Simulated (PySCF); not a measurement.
# H₅AlNSi (charge 1, multiplicity 1)

The numbers are results of PySCF with B3LYP-D3(BJ)/def2-TZVP, not measurements. In this run the bonds changed from the drawn structure [AlH2][N+][SiH3].

| Quantity | Value |
|---|---|
| HOMO | -13.03 eV |
| LUMO | -7.96 eV |
| HOMO–LUMO gap | 5.08 eV |
| total energy | -589.5330 Ha |
| cost | very roughly 30 core-seconds |

```xyz
8

Al     1.5619     0.3255    -0.4731
N      0.0067    -0.5981     0.0760
Si    -1.4766     0.0194     0.4059
H      1.2474     1.8510    -0.5709
H      2.7882    -0.6016    -0.7058
H     -2.5793    -0.8552     0.8175
H      0.1058    -1.6069     0.1768
H     -1.6540     1.4659     0.2736
```
Charge +1, spin multiplicity 1.
